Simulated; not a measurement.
`[SiH3][SiH2]Br` + `OC(F)(F)F` → `FC(F)(F)O[SiH3]` + `[SiH3]Br` at 700 K and 1 bar (cleavage of the Si–Si bond).

Program: an electronic-structure code. Geometries: PBE0-D4/def2-TZVP. ΔE: electronic, gas phase. CCSD(T)/CBS is the MP2 limit (def2-TZVPP, def2-QZVPP) plus CCSD(T) − MP2 in def2-TZVPP, frozen cores. For Br outer-core shells are correlated without core-valence functions, which leaves a few kJ/mol of doubt a bond. Scalar relativity is left out up to krypton. Each species was taken in one conformer, which may not be the lowest.

```json
{"species": "`[SiH3][SiH2]Br`", "CCSD(T)/CBS energy (Eh)": "-3154.51510", "H − E (kJ/mol)": "177.9", "S (J/(mol·K))": "432.7"}
{"species": "`OC(F)(F)F`", "CCSD(T)/CBS energy (Eh)": "-413.21409", "H − E (kJ/mol)": "127.1", "S (J/(mol·K))": "364.8"}
{"species": "`FC(F)(F)O[SiH3]`", "CCSD(T)/CBS energy (Eh)": "-703.52608", "H − E (kJ/mol)": "191.8", "S (J/(mol·K))": "463.2"}
{"species": "`[SiH3]Br`", "CCSD(T)/CBS energy (Eh)": "-2864.23411", "H − E (kJ/mol)": "106.5", "S (J/(mol·K))": "319.2"}
```

H − E and S are ideal-gas, rigid-rotor, harmonic terms from PBE0-D4/def2-TZVP, for one conformer and one mirror image of each species. 1 Eh = 2625.50 kJ/mol, R = 8.31446 J/(mol·K).

Task: By hand: ΔE, ΔH, ΔS and ΔG.

Result: ΔE = (-703.52608) + (-2864.23411) − (-3154.51510) − (-413.21409) = -0.03100 Eh = -81.4 kJ/mol. Δ(H − E) = 191.8 + 106.5 − 177.9 − 127.1 = -6.7, so ΔH = -88.1 kJ/mol. ΔS = 463.2 + 319.2 − 432.7 − 364.8 = -15.1 J/(mol·K). ΔG = -88.1 − 700 × (-15.1)/1000 = -77.5 kJ/mol.

Task: By hand: the equilibrium constant, and the temperature at which ΔG would vanish if ΔH and ΔS stayed fixed.

Result: log₁₀ K = −ΔG/(RT ln 10) = 5.8. ΔG = 0 at ΔH/ΔS = 5834 K, far beyond where these terms or the molecules hold.

ΔH outweighs TΔS. A doubt of 5 kJ/mol in ΔE shifts log₁₀ K by 0.4 here. Other conformers and mirror images would add mixing entropy, several J/(mol·K) or more a flexible species. Modes under 60 cm⁻¹, often nearly free rotors, make the harmonic entropy too high. These are equilibria of isolated gas molecules and say nothing of rates. Largest T1 diagnostic: 0.012 (customary marks: 0.02 for closed shells, 0.045 for open ones).

Wall times of runs on species here (5 to 9 atoms): PBE0-D4/def2-TZVPP single point (4 runs), 0.9 to 3.9 s each on 2 to 4 threads; PBE0-D4/def2-TZVP relaxation (4 runs), 5.5 to 48 s each on 2 to 4 threads; MP2/def2-QZVPP single point (3 runs), 11 to 26 s each on 2 to 4 threads; CCSD(T)/def2-TZVPP single point (4 runs), 6.5 s to 3.4 min each on 2 to 4 threads; CCSD(T)/def2-QZVPP single point, 89 s on 4 threads; PBE0-D4/def2-TZVP vibrational analysis (4 runs), 20 s to 2.9 min each on 2 to 4 threads. The processor was Arm Neoverse V1 (where recorded). Some hosts were shared with other jobs. The program was a development build.
